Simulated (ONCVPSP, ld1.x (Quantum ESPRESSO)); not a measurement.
# Pseudopotentials across the periodic table

Generated with ld1.x 7.5 (TM, RRKJ, ultrasoft, PAW), atompaw 4.2 or ONCVPSP 4.0.1. The cutoff is in Ry: for ld1.x and atompaw files where the sum of valence levels is converged to 10 mRy in a Bessel basis, for ONCV files where the hardest occupied wave has 1 mHa per electron of residual kinetic energy. The error is the largest all-electron minus pseudo excitation energy over each file’s own four to seven test configurations (ionisations up to +4, promotions, holes and added fractions of an electron), all of which were solved. The labels leave out finer settings (local radius, basis sizes, second energies), which also bear on the numbers. Spin-polarised tests are not counted. The rows are a selection from randomly drawn settings: files with unsolved tests, undetermined cutoffs or missed reference levels are left out.

A true bound ghost makes a file unfit for plane-wave use even where its test errors are small: the radial tests pick states by their node count and pass the ghost by.

| element | potential | cutoff (Ry) | largest error (meV) | bound ghosts |
| --- | --- | --- | --- | --- |
| Ne | ONCV, PBE, scalar-relativistic, rc 0.60/1.20/1.15 (spd), local smoothed, core correction yes, reference 2s2 2p6, qcut 9.9/11/8.2, projectors 2/3/1 | 423 | +1937 | none |
| Mg | ONCV, PBE, scalar-relativistic, rc 1.30/1.15/1.35 (spd), local smoothed, core correction yes, reference 2s2 2p6 3s2, qcut 8.8/12.9/7.6, projectors 2/1/2 | 119 | +220 | none |
| Se | ONCV, LDA (Perdew-Wang 92), fully relativistic, rc 1.30/1.60/0.60 (spd), local smoothed, core correction yes, reference 3d10 4s2 4p3, qcut 6.2/6.1/27.3, projectors 2/1/3 | 538 | +19 | s, p3/2, p1/2 |
| Pd | TM, LDA (PZ), non-relativistic, rc 1.05/1.15/1.75 (spd), local s, core correction yes, reference 4s2 4p6 4d10 5s0 | 140 | +134 | none |
| Cd | ONCV, PBE, fully relativistic, rc 1.65/1.45/1.05 (spd), local smoothed, core correction yes, reference 4s2 4p6 4d10 5s1.5, qcut 7.1/8.5/8.3, projectors 2/1/2 | 80 | +93 | none |
| Xe | ONCV, PBEsol, scalar-relativistic, rc 1.94/2.34/1.00 (spd), local smoothed, core correction no, reference 4d10 5s2 5p6, qcut 3.9/4.1/12, projectors 2/2/1 | 121 | -46 | s, p |
| Ba | ONCV, LDA (Perdew-Zunger), scalar-relativistic, rc 3.00/2.50/3.05 (spd), local smoothed, core correction no, reference 5s2 5p6 6s2, qcut 3.3/4.5/3.5, projectors 2/2/2 | 16 | +8.0 | none |

Fill in the row for Sb: ONCV, LDA (Perdew-Wang 92), scalar-relativistic, rc 1.20/1.15/0.95 (spd), local d, core correction yes, reference 4s2 4p6 4d10 5s1.5 5p3.5, qcut 9.9/14.1/8.5, projectors 2/2/0.

cutoff 239 Ry, largest error -4.3 meV, bound ghosts: none.

Fill in the row for Al: ONCV, PBEsol, scalar-relativistic, rc 1.95/1.95 (sp), local smoothed, core correction no, reference 3s2 3p1, qcut 3.5/4.8, projectors 2/1.

cutoff 11 Ry, largest error +12 meV, bound ghosts: none.

Fill in the row for Cf: ONCV, PBE, scalar-relativistic, rc 2.35/1.80/4.00/0.95 (spdf), local smoothed, core correction yes, reference 5f9 6s2 6p6 6d1 7s2, qcut 6.4/4.6/4.6/10.7, projectors 3/2/2/2.

cutoff 524 Ry, largest error -107 meV, bound ghosts: s, p, d.

Run times: 10 timed runs behind this took 2.2 to 7.8 s of wall time each (median 3.6 s), on one thread (processor not recorded).
